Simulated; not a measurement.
Atom: lutetium atom, Lu, charge 0, multiplicity 2.

Total electronic energies in hartree. Conventions: valence correlation only, UHF/UKS for unpaired electrons, spin-orbit terms neglected. Frozen are the shells of the preceding noble gas and the d and f shells that filled before the atom's block. Past Kr the def2 sets carry scalar-relativistic core potentials. 

```tsv
level	program	energy (Eh)
revPBE/def2-TZVP	unnamed code	-1236.54079
r2SCAN/def2-TZVP	unnamed code	-1235.53199
BHLYP/def2-TZVP	unnamed code	-1235.35263
r2SCAN0/def2-TZVP	unnamed code	-1235.38008
HSE06/def2-TZVP	unnamed code	-1236.07215
wB97X/def2-TZVP	unnamed code	-1236.23667
RPA@PBE/def2-TZVPP	unnamed code	-1232.42519
CCSD/def2-QZVPP	unnamed code	-1232.43400
```

The CCSD energy is built on a UHF solution that is a saddle point, not a minimum, with respect to orbital rotations. Totals of different functionals don't rank their quality; only differences between species are comparable.

The program is an electronic-structure code.
